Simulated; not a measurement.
Molecule: CH₈BN₂O, charge 1, multiplicity 1. It need not be the lowest isomer of its formula. 
Structure (B3LYP-D3(BJ)/def2-TZVP minimum search):
```xyz
13

C      2.0367    -0.0984     0.1157
O      0.7019    -0.6458     0.1309
B     -0.3947     0.0919    -0.0333
N     -0.5747     1.4468    -0.2437
N     -1.6806    -0.8206     0.0386
H      2.1495     0.6283     0.9201
H      2.2374     0.3651    -0.8501
H      2.7196    -0.9270     0.2729
H      0.2030     2.0864    -0.3002
H     -1.4626     1.9084    -0.3564
H     -2.3089    -0.5591     0.8015
H     -2.2282    -0.8009    -0.8244
H     -1.3844    -1.7868     0.1970
```
Charge +1, spin multiplicity 1.

Basis-set convergence of Hartree-Fock and MP2 correlation energies (hartree) with the program. Cores are frozen in the correlated levels unless marked. No spin-orbit coupling. No relativistic terms.

```json
[
 {"basis": "cc-pVDZ", "functions": "110", "E(HF)": "-250.90090", "E(corr, MP2)": "-0.74906"},
 {"basis": "cc-pVTZ", "functions": "262", "E(HF)": "-250.98176", "E(corr, MP2)": "-0.93329"},
 {"basis": "cc-pVQZ", "functions": "515", "E(HF)": "-250.99958", "E(corr, MP2)": "-0.99821"}
]
```

Extrapolating the two largest sets (X = 3 and 4) as X^-3: E(corr) = (64·(-0.99821) - 27·(-0.93329))/37 = -1.0456 Eh, an estimate of the basis-set limit. The largest set recovers 95.5 % of it, the smallest 71.6 %.
